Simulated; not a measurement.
Results of a calculation; reference values are marked as such.
Th V, configuration [Xe] 4f14 5d9.75 6s2 6p6 7s0.25 (fractional occupations, a model configuration). Code: a radial shooting solver on a logarithmic mesh with Libxc functionals. Model: Dirac Kohn-Sham, PBE, spin-unpolarised, spherical densities, finite nucleus; open shells fill j = l - 1/2 first; Fermi nuclear charge, rms radius 5.7848 fm.

X-ray form factor f0, the Fourier transform of the density (f0(0) = 86):

| sin(theta)/lambda (1/angstrom) | f0 (electrons) |
|---|---|
| 0.05 | 85.109 |
| 0.1 | 82.644 |
| 0.15 | 79.106 |
| 0.2 | 75.055 |
| 0.25 | 70.932 |
| 0.3 | 67.001 |
| 0.4 | 60.072 |
| 0.5 | 54.251 |
| 0.6 | 49.196 |
| 0.8 | 40.818 |
| 1 | 34.407 |
| 1.25 | 28.261 |
| 1.5 | 23.456 |
| 2 | 17.171 |

The run behind this took 0.17 s of wall time on one thread of Arm Neoverse V2. The host was shared, so the time is rough.
